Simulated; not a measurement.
Isoelectronic series with 52 electrons, each ion in its NIST ground configuration. Method: scalar-relativistic Kohn-Sham, PBEsol, spin-polarised, spherical densities, point nucleus; open shells are filled with parallel spins first (spin-orbit coupling, left out, can overturn this in heavy ions); computed with a radial shooting solver on a logarithmic mesh with Libxc functionals. Total energies (hartree) and orbital eigenvalues (eV) (* marks an orbital that is empty in some or all of the ions):

Te: configuration [Kr] 4d10 5s2 5p4; E (hartree) -6791.60814; 5p down* -5.2202; 5p up* -6.4696; 5s down* -14.4268; 5s up* -15.6376
Nd8+: configuration [Kr] 4d10 4f2 5s2 5p2; E (hartree) -9604.3402; 5p down* -117.8405; 5p up* -121.7263; 5s down* -140.8819; 5s up* -144.8302
Er16+: configuration [Kr] 4d10 4f6; E (hartree) -12995.4249; 5p down* -300.4254; 5p up* -304.5601; 5s down* -339.5848; 5s up* -344.1951
Os24+: configuration [Kr] 4d10 4f6; E (hartree) -17000.0990; 5p down* -571.5267; 5p up* -575.8642; 5s down* -634.7884; 5s up* -639.6262
Po32+: configuration [Kr] 4d10 4f6; E (hartree) -21662.0643; 5p down* -920.6312; 5p up* -925.3976; 5s down* -1017.435; 5s up* -1022.784
U40+: configuration [Kr] 4d10 4f6; E (hartree) -27046.3957; 5p down* -1348.826; 5p up* -1354.134; 5s down* -1493.527; 5s up* -1499.566
Fm48+: configuration [Kr] 4d10 4f6; E (hartree) -33246.1421; 5p down* -1858.190; 5p up* -1864.119; 5s down* -2072.709; 5s up* -2079.602

Timing: 7 timed runs behind this took 0.22 to 0.25 s of wall time each (median 0.23 s), on one thread (processor not recorded).
